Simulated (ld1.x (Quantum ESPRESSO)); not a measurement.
lanthanum ultrasoft: all-electron and pseudo phase curves

* Element: La
* Generator: ld1.x (Quantum ESPRESSO) 7.5
* Type: ultrasoft
* Functional: PBE
* Relativity: scalar-relativistic
* Frozen core: [Kr] 4d10
* Valence charge: 11
* Reference configuration: 4f0 5s2 5p6 5d1 6s0 6p0 (charge +2)
* Partial waves: 5s (bound): rcut 1.95, rcutus 2.05 bohr; 6s (bound, empty): rcut 1.95, rcutus 2.05 bohr; 5p (bound): rcut 2.45, rcutus 3.15 bohr; 6p (bound, empty): rcut 2.45, rcutus 3.15 bohr; 5d (bound): rcut 2.55, rcutus 2.85 bohr; 5d channel at 2.75 Ry: rcut 2.55, rcutus 2.85 bohr; 4f (bound, empty): rcut 1.45, rcutus 2.00 bohr; 4f channel at 1.8 Ry: rcut 1.45, rcutus 2.00 bohr
* Local potential: all-electron potential smoothed inside 1.70 bohr (lloc = -1)
* Core correction: none
* Augmentation charge: built from norm-conserving waves at rcut, not smoothed further

The phase is arctan(r·u′/u) with u = r·R(r), unwrapped; energies in Ry, scanned from -6 to 5 Ry. A pole is an energy at which the radial function vanishes at the test radius. The pseudo phase is shifted by a multiple of π to meet the all-electron one at the reference energy, and phase errors are pseudo minus all-electron; the curves can meet again beyond the range given. Levels narrower than the energy grid can be missing from the lists of poles.

```json
{"channel": "s", "radius (bohr)": "3.41", "reference energy (Ry)": "-0.99", "poles, all-electron": "-3.75, 0.81", "poles, pseudo": "-3.75, -2.96, 1.29", "unbroken range about the reference energy with phases within 0.05 rad": "not even at the reference energy", "phase error 1 Ry above the reference energy (rad)": "+0.200"}
{"channel": "p", "radius (bohr)": "3.41", "reference energy (Ry)": "-0.73", "poles, all-electron": "-2.47, 1.79", "poles, pseudo": "-2.46, 0.16", "unbroken range about the reference energy with phases within 0.05 rad": "not even at the reference energy", "phase error 1 Ry above the reference energy (rad)": "-0.477"}
{"channel": "d", "radius (bohr)": "3.41", "reference energy (Ry)": "-1.08", "poles, all-electron": "-0.64, 3.57", "poles, pseudo": "-0.61, 4.91", "unbroken range about the reference energy with phases within 0.05 rad": "below 0.1", "phase error 1 Ry above the reference energy (rad)": "+0.031"}
{"channel": "f", "radius (bohr)": "3.41", "reference energy (Ry)": "-1.25", "poles, all-electron": "-1.22, 1.58", "poles, pseudo": "-1.22, 2.29", "unbroken range about the reference energy with phases within 0.05 rad": "below -0.5", "phase error 1 Ry above the reference energy (rad)": "+0.099"}
```

A Bessel basis up to 400 Ry misses an occupied level by 0.85 Ry, so cutoffs and ghosts were not judged. Its overlap operator is not positive definite in a basis up to 400 Ry (lowest eigenvalue p -0.38), so the file is unfit for use: the generalised eigenproblem breaks down once the basis is large enough, and its test numbers describe a broken file.

Phases in the d channel:

```tsv
E (Ry)	all-electron	pseudo
-6.00	1.439	1.439
-5.48	1.431	1.431
-4.96	1.422	1.422
-4.44	1.410	1.411
-3.92	1.396	1.397
-3.40	1.376	1.378
-2.88	1.347	1.349
-2.36	1.298	1.302
-1.84	1.182	1.190
-1.32	0.396	0.414
-0.80	-1.476	-1.470
-0.28	-1.690	-1.669
0.24	-1.835	-1.776
0.76	-2.130	-1.908
1.28	-3.464	-2.203
1.80	-4.359	-3.230
2.32	-4.557	-4.182
2.84	-4.642	-4.447
3.36	-4.695	-4.555
3.88	-4.736	-4.615
4.40	-4.776	-4.655
4.92	-4.823	-4.720
```

Timing: the calculation behind this took 4 s (wall time) on one thread (processor not recorded).
